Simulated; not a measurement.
```xyz
9

F     1.305    0.432    1.419
C     0.838   -0.707    0.798
O     0.453   -0.432   -0.487
Si   -0.791    0.593   -0.882
H     1.658   -1.429    0.771
H     0.002   -1.075    1.406
H    -1.915    0.382    0.070
H    -1.189    0.224   -2.259
H    -0.364    2.012   -0.837
```

Charge 0, multiplicity 1.

Task: List the PBE0/def2-TZVPP orbital energies in eV. (Best estimate.)

Result: the program gave: Occupied: -1803.24, -673.88, -523.27, -281.77, -145.51, -100.21, -100.15, -100.14, -33.88, -29.19, -19.59, -16.10, -14.73, -14.67, -13.68, -11.43, -11.21, -10.77, -9.93, -9.26, -8.83. Lowest empty: 0.20, 1.46, 1.63, 1.75, 2.34, 2.99, 3.10, 4.08.
